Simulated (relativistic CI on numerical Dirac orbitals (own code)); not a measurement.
**Sensitivity of the levels of Np78+ to α**

Calculated at this level of theory: Dirac-Coulomb-Breit CI, KLI orbitals optimised for each configuration, derivatives by finite differences, unscaled Slater integrals, QED left out (own radial code, finite nucleus).

CI space (outside the closed core [Ne]): 3s²3p³, 3s²3p²3d, 3s3p⁴, 3s²3p3d², 3p⁵, 3s3p³3d, 3p³3d², 3s3p²3d². Levels of other configurations are missing.

With x = (α/α₀)² − 1 an excitation energy changes as ω = ω₀ + qx; K = 2q/ω₀ is the relative enhancement. Terms are leading LS components, so labels can repeat.

Lowest level 3s²3p³ ²P°3/2.

```
         Level  ω₀ (cm⁻¹)   q (cm⁻¹)
3s²3p²3d ²D3/2    2522665     224700
3s²3p²3d ²D5/2    4556544  2.202e+06
 3s²3p³ ⁴S°3/2    8682755  1.248e+07
 3s²3p³ ²D°5/2    8802162  1.246e+07
 3s²3p³ ²P°1/2    8973775  1.249e+07
   3s3p⁴ ⁴P5/2   10836147  1.325e+07
3s²3p²3d ⁴F3/2   11068110  1.292e+07
   3s3p⁴ ²S1/2   11148787  1.305e+07
3s²3p²3d ⁴F5/2   11157797  1.268e+07
3s²3p²3d ⁴D1/2   11209905  1.282e+07
3s²3p²3d ⁴D3/2   11236551  1.282e+07
3s²3p²3d ²G7/2   11285144  1.265e+07
3s²3p²3d ²D5/2   11642026  1.279e+07
3s²3p²3d ²P1/2   11799927  1.294e+07
3s²3p²3d ²D3/2   11860647  1.306e+07
3s²3p²3d ⁴D7/2   13034885  1.464e+07
3s²3p²3d ²G9/2   13171086  1.462e+07
3s²3p²3d ²P3/2   13189058  1.466e+07
3s²3p²3d ²F5/2   13227176  1.466e+07
3s3p³3d ⁴D°5/2   13314548  1.351e+07
3s3p³3d ⁴D°3/2   13333954   1.35e+07
3s3p³3d ⁴P°1/2   13367030  1.353e+07
3s²3p²3d ²D5/2   13409361  1.463e+07
```

At this charge energies of transitions that change n are usually good to better than 1 %, and those within a shell (Δn = 0) to a few per cent.

Which transition from the lowest level has the largest |K|?

3s²3p³ ⁴S°3/2 at 8682755 cm⁻¹, K = 2.88.
